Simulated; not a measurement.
A geometry relaxed with B3LYP-D3(BJ)/def2-TZVP, charge 0, multiplicity 1:

```xyz
7

B     -0.6738    -0.6761    -0.1690
B      0.8262    -0.6326     0.1479
C      0.1748     0.6789     0.0641
H     -1.8118    -0.8719    -0.4167
H      1.9209    -1.0006     0.3655
H     -0.9255     0.7910    -0.1661
H      0.4891     1.7113     0.1742
```

Question: Write the SMILES of this molecule.

Answer: `B1BC1`
